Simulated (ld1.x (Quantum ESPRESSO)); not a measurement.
**Building the TM potential for Ce (PBE, scalar-relativistic).**

Input for ld1.x (Quantum ESPRESSO) 7.5:

```
&input
   title='Ce', zed=58., rel=1, dft='PBE', iswitch=3,
   config='[Xe] 4f1 5d1 5f-2 6s2 6p0',
   nld=4, rlderiv=2.75, eminld=-5.0, emaxld=5.0, deld=0.02
 /
 &inputp
   pseudotype=2, tm=.true., lloc=0,
   nlcc=.true., new_core_ps=.true.,
   file_pseudopw='Ce.UPF', file_wfcaegen='ae.wfc', file_wfcncgen='nc.wfc', file_beta='beta', file_chi='chi'
 /
4
5P  2  1   6.00   0.00  2.20  2.20  0.0
5D  3  2   1.00   0.00  2.30  2.30  0.0
5F  4  3  -2.00   0.25  2.55  2.55  0.0
5S  1  0   2.00   0.00  1.55  1.55  0.0
 &test
   configts(1)='5s2 5p6 5d1 6s2 6p0'
 /
```

Command:

```bash
ld1.x < Ce.in > Ce.out
```

Output (shortened: banner, matrices, multipoles, cross overlaps and the repeated all-electron block are left out):

```
Program LD1 v.7.5
     --------------------------- All-electron run ----------------------------

     Ce
     scalar relativistic calculation

     atomic number is 58.00
     dft =PBE   lsd =0 sic =0 latt =0  beta=0.20 tr2=1.0E-14
     Exchange-correlation= PBE
                           (   1   4   3   4   0   0   0)
     mesh =1255 r(mesh) = 100.94310 a.u. xmin = -7.00 dx = 0.01250
     1 Ry =  13.60569312 eV, c = 137.03599908

     n l     nl                  e(Ry)          e(Ha)          e(eV)
     1 0     1S 1( 2.00)     -2959.8822     -1479.9411    -40271.2494
     2 0     2S 1( 2.00)      -473.9186      -236.9593     -6447.9906
     2 1     2P 1( 6.00)      -424.4245      -212.2122     -5774.5890
     3 0     3S 1( 2.00)      -102.0511       -51.0255     -1388.4756
     3 1     3P 1( 6.00)       -86.3125       -43.1563     -1174.3417
     4 0     4S 1( 2.00)       -20.6496       -10.3248      -280.9523
     4 1     4P 1( 6.00)       -15.5126        -7.7563      -211.0600
     3 2     3D 1(10.00)       -63.9638       -31.9819      -870.2723
     5 0     5S 1( 2.00)        -2.9833        -1.4916       -40.5896
     5 1     5P 1( 6.00)        -1.7070        -0.8535       -23.2249
     4 2     4D 1(10.00)        -8.1205        -4.0602      -110.4850
     4 3     4F 1( 1.00)        -0.3955        -0.1978        -5.3816
     5 2     5D 1( 1.00)        -0.2248        -0.1124        -3.0589
     6 0     6S 1( 2.00)        -0.2752        -0.1376        -3.7445
     6 1     6P 1( 0.00)        -0.0991        -0.0495        -1.3482

     final scf error:  9.3E-15 reached in  34 iterations

     Etot =  -17720.920199 Ry,   -8860.460100 Ha, -241105.402090 eV

     Ekin =   18783.408991 Ry,    9391.704496 Ha,  255561.298541 eV
     Encl =  -42926.196824 Ry,  -21463.098412 Ha, -584040.660919 eV
     Eh   =    6840.264268 Ry,    3420.132134 Ha,   93066.536514 eV
     Exc  =    -418.396635 Ry,    -209.198318 Ha,   -5692.576226 eV

     normalization and overlap integrals

     s(1S/1S) =  1.000000  <r> =   0.0246  <r2> =    0.0008  r(max) =   0.0158
     s(2S/2S) =  1.000000  <r> =   0.1052  <r2> =    0.0131  r(max) =   0.0887
     s(2P/2P) =  1.000000  <r> =   0.0924  <r2> =    0.0104  r(max) =   0.0717
     s(3S/3S) =  1.000000  <r> =   0.2786  <r2> =    0.0887  r(max) =   0.2534
     s(3P/3P) =  1.000000  <r> =   0.2767  <r2> =    0.0887  r(max) =   0.2502
     s(4S/4S) =  1.000000  <r> =   0.6373  <r2> =    0.4581  r(max) =   0.5928
     s(4P/4P) =  1.000000  <r> =   0.6748  <r2> =    0.5175  r(max) =   0.6154
     s(3D/3D) =  1.000000  <r> =   0.2536  <r2> =    0.0758  r(max) =   0.2049
     s(5S/5S) =  1.000000  <r> =   1.5175  <r2> =    2.5863  r(max) =   1.3697
     s(5P/5P) =  1.000000  <r> =   1.7596  <r2> =    3.5093  r(max) =   1.5520
     s(4D/4D) =  1.000000  <r> =   0.7442  <r2> =    0.6422  r(max) =   0.6551
     s(4F/4F) =  1.000000  <r> =   1.1051  <r2> =    1.6272  r(max) =   0.7061
     s(5D/5D) =  1.000000  <r> =   2.9518  <r2> =   10.5529  r(max) =   2.1480
     s(6S/6S) =  1.000000  <r> =   4.3478  <r2> =   21.4049  r(max) =   3.7231
     s(6P/6P) =  1.000000  <r> =   5.9220  <r2> =   40.2248  r(max) =   4.9016

     ------------------------ End of All-electron run ------------------------

     --------------------- Generating NC pseudopotential ---------------------

      Generating local pot.: lloc=0, matching radius rcloc =   1.5500

      Computing core charge for nlcc:

       r > 1.12 : true rho core
      Core charge pseudized with two Bessel functions
      Integrated core pseudo-charge :  23.23

      Wfc   5P  rcut= 2.202  Using Troullier-Martins method

      Wfc   5D  rcut= 2.315  Using Troullier-Martins method

      Wfc   5F  rcut= 2.559  Using Troullier-Martins method

     ------------------- End of pseudopotential generation -------------------

     Computing logarithmic derivative in   2.74101
     Computing logarithmic derivative in   2.74101
     Computing the partial wave expansion
       no projector for channel:   0
     R is outside the sphere for l=    1 j= 0.00
     R is outside the sphere for l=    2 j= 0.00
     R is outside the sphere for l=    3 j= 0.00

     ---------------------- Testing the pseudopotential ----------------------

     Ce
     scalar relativistic calculation

     atomic number is 58.00   valence charge is 11.00
     dft =PBE   lsd =0 sic =0 latt =0  beta=0.20 tr2=1.0E-14
     mesh =1255 r(mesh) = 100.94310 xmin = -7.00 dx = 0.01250

     n l     nl             e AE (Ry)        e PS (Ry)    De AE-PS (Ry)
     1 0     5S   1( 2.00)       -2.98328       -2.98331        0.00003
     2 1     5P   1( 6.00)       -1.70700       -1.70700        0.00000
     3 2     5D   1( 1.00)       -0.22482       -0.22482       -0.00000
     2 0     6S   1( 2.00)       -0.27522       -0.27855        0.00333
     3 1     6P   1( 0.00)       -0.09909       -0.10004        0.00095

     eps = 5.9E-15  iter = 13

     Etot =  -17720.920199 Ry,   -8860.460100 Ha, -241105.402090 eV
     Etotps =  -123.951888 Ry,     -61.975944 Ha,   -1686.451344 eV

     Ekin =      16.118102 Ry,       8.059051 Ha,     219.297956 eV
     Encl =    -121.886005 Ry,     -60.943003 Ha,   -1658.343583 eV
     Ehrt =      50.308973 Ry,      25.154486 Ha,     684.488441 eV
     Ecxc =     -69.461188 Ry,     -34.730594 Ha,    -945.067602 eV
     (Ecc =     -58.456142 Ry,     -29.228071 Ha,    -795.336327 eV)
     Epseu=       0.968230 Ry,       0.484115 Ha,      13.173443 eV

     ---------------------- End of pseudopotential test ----------------------
```

Note: ghost state, extra bound levels that the all-electron valence spectrum of the same l lacks: f at -12.6 eV. A true bound ghost makes a file unfit for plane-wave use. ld1.x takes every shell without a wave as core, so the model core holds the 6s electrons as well and exchange and correlation see them twice. This cancels in the reference configuration, but the file is broken for other ones, and its errors say nothing about a proper core correction.

Generation and configuration tests took about 2.1 s on one core of a shared server CPU.

Transferability test of the new file with ld1.x, input:

```
&input
   title='Ce', zed=58., rel=1, dft='PBE', iswitch=2,
   config='[Xe] 4f1 5d1 5f-2 6s2 6p0'
 /
 &test
   file_pseudo='Ce.UPF', nconf=8,
   configts(1)='5s2 5p6 5d1 6s2 6p0',
   configts(2)='5s2 5p6 5d1 6s1 6p0',
   configts(3)='5s2 5p6 5d1 6s0 6p0',
   configts(4)='5s2 5p6 5d0 6s0 6p0',
   configts(5)='5s2 5p5 5d1 6s2 6p0',
   configts(6)='5s2 5p6 5d0 6s2 6p1',
   configts(7)='5s2 5p6 5d1.5 6s1.5 6p0',
   configts(8)='5s2 5p6 5d1 6s0 6p1'
 /
```

```bash
ld1.x < Ce.test.in > Ce.test.out
```

Pseudopotential blocks of its output, shortened (energy terms left out):

```
     ---------------------- Testing the pseudopotential ----------------------

     n l     nl             e AE (Ry)        e PS (Ry)    De AE-PS (Ry)
     1 0     5S   1( 2.00)       -2.98328       -2.98331        0.00003
     2 1     5P   1( 6.00)       -1.70700       -1.70700        0.00000
     3 2     5D   1( 1.00)       -0.22482       -0.22482       -0.00000
     2 0     6S   1( 2.00)       -0.27522       -0.27855        0.00333
     3 1     6P   1( 0.00)       -0.09909       -0.10004        0.00095

     eps = 5.9E-15  iter = 13

     Etot =  -17720.920199 Ry,   -8860.460100 Ha, -241105.402089 eV
     Etotps =  -123.951888 Ry,     -61.975944 Ha,   -1686.451345 eV

     ---------------------- End of pseudopotential test ----------------------

          ---------------------- Testing the pseudopotential ----------------------

     n l     nl             e AE (Ry)        e PS (Ry)    De AE-PS (Ry)
     1 0     5S   1( 2.00)       -3.41721       -3.42943        0.01222  !
     2 1     5P   1( 6.00)       -2.13984       -2.15124        0.01140  !
     3 2     5D   1( 1.00)       -0.62936       -0.64236        0.01300  !
     2 0     6S   1( 1.00)       -0.62399       -0.64922        0.02523  !
     3 1     6P   1( 0.00)       -0.40113       -0.42588        0.02475  !

     eps = 5.3E-16  iter = 14

     Etot =  -17720.474066 Ry,   -8860.237033 Ha, -241099.332135 eV
     Etotps =  -123.492102 Ry,     -61.746051 Ha,   -1680.195643 eV
     dEtot_ae =       0.446133 Ry
     dEtot_ps =       0.459786 Ry,   Delta E=      -0.013652 Ry

     ---------------------- End of pseudopotential test ----------------------

          ---------------------- Testing the pseudopotential ----------------------

     n l     nl             e AE (Ry)        e PS (Ry)    De AE-PS (Ry)
     1 0     5S   1( 2.00)       -3.92280       -3.94469        0.02189  !
     2 1     5P   1( 6.00)       -2.64115       -2.66209        0.02094  !
     3 2     5D   1( 1.00)       -1.09179       -1.11683        0.02504  !
     2 0     6S   1( 0.00)       -1.01157       -1.06021        0.04864  !
     3 1     6P   1( 0.00)       -0.74086       -0.79693        0.05606  !

     eps = 7.9E-16  iter = 16

     Etot =  -17719.659619 Ry,   -8859.829810 Ha, -241088.251027 eV
     Etotps =  -122.640091 Ry,     -61.320046 Ha,   -1668.603449 eV
     dEtot_ae =       1.260580 Ry
     dEtot_ps =       1.311796 Ry,   Delta E=      -0.051216 Ry

     ---------------------- End of pseudopotential test ----------------------

          ---------------------- Testing the pseudopotential ----------------------

     n l     nl             e AE (Ry)        e PS (Ry)    De AE-PS (Ry)
     1 0     5S   1( 2.00)       -4.67952       -4.70179        0.02226  !
     2 1     5P   1( 6.00)       -3.37517       -3.39755        0.02238  !
     3 2     5D   1( 0.00)       -1.73911       -1.76711        0.02801  !
     2 0     6S   1( 0.00)       -1.51986       -1.58607        0.06621  !
     3 1     6P   1( 0.00)       -1.18253       -1.26906        0.08653  !

     eps = 7.0E-15  iter =  9

     Etot =  -17718.250004 Ry,   -8859.125002 Ha, -241069.072228 eV
     Etotps =  -121.204124 Ry,     -60.602062 Ha,   -1649.066112 eV
     dEtot_ae =       2.670196 Ry
     dEtot_ps =       2.747764 Ry,   Delta E=      -0.077568 Ry

     ---------------------- End of pseudopotential test ----------------------

          ---------------------- Testing the pseudopotential ----------------------

     n l     nl             e AE (Ry)        e PS (Ry)    De AE-PS (Ry)
     1 0     5S   1( 2.00)       -3.72007       -3.73181        0.01174  !
     2 1     5P   1( 5.00)       -2.41022       -2.42063        0.01042  !
     3 2     5D   1( 1.00)       -0.80860       -0.81380        0.00520  !
     2 0     6S   1( 2.00)       -0.72126       -0.73436        0.01310  !
     3 1     6P   1( 0.00)       -0.46558       -0.47817        0.01258  !

     eps = 4.9E-15  iter = 12

     Etot =  -17718.872499 Ry,   -8859.436250 Ha, -241077.541711 eV
     Etotps =  -121.897361 Ry,     -60.948680 Ha,   -1658.498081 eV
     dEtot_ae =       2.047700 Ry
     dEtot_ps =       2.054527 Ry,   Delta E=      -0.006827 Ry

     ---------------------- End of pseudopotential test ----------------------

          ---------------------- Testing the pseudopotential ----------------------

     n l     nl             e AE (Ry)        e PS (Ry)    De AE-PS (Ry)
     1 0     5S   1( 2.00)       -3.20526       -3.20105       -0.00422
     2 1     5P   1( 6.00)       -1.91541       -1.91201       -0.00340
     3 2     5D   1( 0.00)       -0.37324       -0.37113       -0.00211
     2 0     6S   1( 2.00)       -0.36496       -0.36374       -0.00122
     3 1     6P   1( 1.00)       -0.16014       -0.15415       -0.00599  !

     eps = 7.5E-15  iter = 12

     Etot =  -17720.751520 Ry,   -8860.375760 Ha, -241103.107094 eV
     Etotps =  -123.781975 Ry,     -61.890987 Ha,   -1684.139563 eV
     dEtot_ae =       0.168679 Ry
     dEtot_ps =       0.169913 Ry,   Delta E=      -0.001234 Ry

     ---------------------- End of pseudopotential test ----------------------

          ---------------------- Testing the pseudopotential ----------------------

     n l     nl             e AE (Ry)        e PS (Ry)    De AE-PS (Ry)
     1 0     5S   1( 2.00)       -2.92151       -2.92386        0.00235
     2 1     5P   1( 6.00)       -1.64998       -1.65192        0.00194
     3 2     5D   1( 1.50)       -0.18793       -0.18985        0.00192
     2 0     6S   1( 1.50)       -0.25409       -0.26041        0.00632  !
     3 1     6P   1( 0.00)       -0.08762       -0.09095        0.00333

     eps = 7.5E-15  iter = 15

     Etot =  -17720.891045 Ry,   -8860.445522 Ha, -241105.005422 eV
     Etotps =  -123.920713 Ry,     -61.960357 Ha,   -1686.027193 eV
     dEtot_ae =       0.029154 Ry
     dEtot_ps =       0.031175 Ry,   Delta E=      -0.002020 Ry

     ---------------------- End of pseudopotential test ----------------------

          ---------------------- Testing the pseudopotential ----------------------

     n l     nl             e AE (Ry)        e PS (Ry)    De AE-PS (Ry)
     1 0     5S   1( 2.00)       -3.49672       -3.50465        0.00794  !
     2 1     5P   1( 6.00)       -2.21728       -2.22451        0.00723  !
     3 2     5D   1( 1.00)       -0.69102       -0.70058        0.00957  !
     2 0     6S   1( 0.00)       -0.66764       -0.68906        0.02142  !
     3 1     6P   1( 1.00)       -0.44238       -0.45960        0.01722  !

     eps = 6.9E-15  iter = 12

     Etot =  -17720.249884 Ry,   -8860.124942 Ha, -241096.281981 eV
     Etotps =  -123.265654 Ry,     -61.632827 Ha,   -1677.114656 eV
     dEtot_ae =       0.670316 Ry
     dEtot_ps =       0.686234 Ry,   Delta E=      -0.015918 Ry

     ---------------------- End of pseudopotential test ----------------------
```
